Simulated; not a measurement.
Results of a calculation; reference values are marked as such.
Tc, 43 electrons, occupied as [Ar] 3d10 4s2 4p4 4d7 5s2 (not the ground configuration).

Code: a radial shooting solver on a logarithmic mesh with Libxc functionals. Model: scalar-relativistic Kohn-Sham, MS2 meta-GGA, spin-polarised, spherical densities, finite nucleus; open shells are filled with parallel spins first (spin-orbit coupling, left out, can overturn this in heavy ions); meta-GGA in the generalised Kohn-Sham scheme; Fermi nuclear charge, rms radius 4.4112 fm.

Energy parts (eV):
| part | energy |
|---|---|
| total | -116540.081 |
| kinetic | 120338.187 |
| electron-nucleus | -280707.158 |
| Hartree | 47312.135 |
| exchange-correlation | -3483.246 |

Orbitals (lengths in bohr, moments of r in powers of bohr):
orbital,occ.,eigenvalue (eV),<r>,<1/r>
1s up,1,-20902.38,0.03426,44.72
1s down,1,-20901.98,0.03426,44.72
2s up,1,-2993.332,0.1494,10.10
2s down,1,-2992.897,0.1494,10.10
2p up,3,-2675.264,0.1304,9.792
2p down,3,-2674.634,0.1303,9.793
3s up,1,-530.1641,0.4139,3.490
3s down,1,-529.7736,0.4139,3.487
3p up,3,-424.8247,0.4156,3.315
3p down,3,-424.2054,0.4155,3.313
3d up,5,-256.0912,0.3991,3.080
3d down,5,-255.1056,0.3987,3.081
4s up,1,-80.0726,1.051,1.291
4s down,1,-73.8392,1.050,1.298
4p up,3,-51.0256,1.154,1.160
4p down,1,-45.1892,1.165,1.154
4d up,5,-9.9007,1.579,0.8491
4d down,2,-6.0313,1.737,0.7870
5s up,1,-5.4659,3.168,0.4033
5s down,1,-4.8386,3.323,0.3846
5p up,0,-1.4671,4.477,0.2853
5p down,0,-1.2222,4.831,0.2648

The highest occupied level is 5s down at -4.839 eV. Spin moment in Bohr magnetons: 5. The density falls to 0.001 e/bohr^3 at r = 4.70 bohr.

Run time: the calculation behind this took 0.27 s of wall time on one thread (processor not recorded).
